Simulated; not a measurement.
Th, 90 electrons, occupied as [Rn] 6d2 7s2.

Calculated with a radial shooting solver on a logarithmic mesh with Libxc functionals: non-relativistic Kohn-Sham, LDA (Slater exchange, Perdew-Wang correlation), spin-polarised, spherical densities, point nucleus; open shells are filled with parallel spins first (spin-orbit coupling, left out, can overturn this in heavy ions); relativity is left out, which matters for an element this heavy.

Energy parts (hartree):
| part | energy |
|---|---|
| total | -24353.8106 |
| kinetic | 24346.8646 |
| electron-nucleus | -57774.7504 |
| Hartree | 9483.8222 |
| exchange-correlation | -409.7469 |

Orbitals (lengths in bohr, moments of r in powers of bohr; r(90%) holds 90 % of the orbital's charge):
| orbital | occ. | eigenvalue (hartree) | r(90%) |
|---|---|---|---|
| 1s up | 1 | -3524.437 | 0.0299 |
| 1s down | 1 | -3524.437 | 0.0299 |
| 2s up | 1 | -608.3493 | 0.108 |
| 2s down | 1 | -608.3480 | 0.108 |
| 2p up | 3 | -588.2163 | 0.0957 |
| 2p down | 3 | -588.2153 | 0.0957 |
| 3s up | 1 | -152.0777 | 0.256 |
| 3s down | 1 | -152.0770 | 0.256 |
| 3p up | 3 | -142.2538 | 0.248 |
| 3p down | 3 | -142.2531 | 0.248 |
| 3d up | 5 | -123.8445 | 0.223 |
| 3d down | 5 | -123.8435 | 0.223 |
| 4s up | 1 | -37.81222 | 0.537 |
| 4s down | 1 | -37.81111 | 0.537 |
| 4p up | 3 | -33.32341 | 0.543 |
| 4p down | 3 | -33.32224 | 0.543 |
| 4d up | 5 | -24.95342 | 0.552 |
| 4d down | 5 | -24.95209 | 0.552 |
| 4f up | 7 | -13.39564 | 0.564 |
| 4f down | 7 | -13.39427 | 0.564 |
| 5s up | 1 | -8.28636 | 1.11 |
| 5s down | 1 | -8.28297 | 1.11 |
| 5p up | 3 | -6.58212 | 1.17 |
| 5p down | 3 | -6.57874 | 1.17 |
| 5d up | 5 | -3.62530 | 1.34 |
| 5d down | 5 | -3.62145 | 1.34 |
| 6s up | 1 | -1.34212 | 2.45 |
| 6s down | 1 | -1.32071 | 2.44 |
| 6p up | 3 | -0.85748 | 2.78 |
| 6p down | 3 | -0.83157 | 2.77 |
| 6d up | 2 | -0.18573 | 4.34 |
| 6d down | 0 | -0.15583 | 4.49 |
| 7s up | 1 | -0.14290 | 6.54 |
| 7s down | 1 | -0.12709 | 6.83 |
| 7p up | 0 | -0.06043 | 8.50 |
| 7p down | 0 | -0.05251 | 8.94 |

The highest occupied level is 7s down at -3.458 eV. The configuration is held as typed, so some empty levels lie below it. The spin density at the nucleus is 0.004 e/bohr^3 (1s -0.009, 2s -0.021, 3s -0.029, 4s -0.009, 5s 0.034, 6s -1.139, 7s 1.176). Spin moment in Bohr magnetons: 2. The electron density at the nucleus is 5.251e+05 e/bohr^3. The density falls to 0.001 e/bohr^3 at r = 5.61 bohr. For comparison, the ionisation energy in NIST's Atomic Spectra Database is 6.307 eV (measured). In exact Kohn-Sham theory the highest level is minus the ionisation energy, but local and semilocal functionals leave it too shallow, through self-interaction and a potential that decays too fast; potentials with the right tail come closer. Summed over all electrons, <r^2> = 119.5 bohr^2, which gives a Langevin (diamagnetic) susceptibility term of -94.7 x 10^-6 cm^3/mol.

The run behind this took 0.35 s of wall time on one thread (processor not recorded).
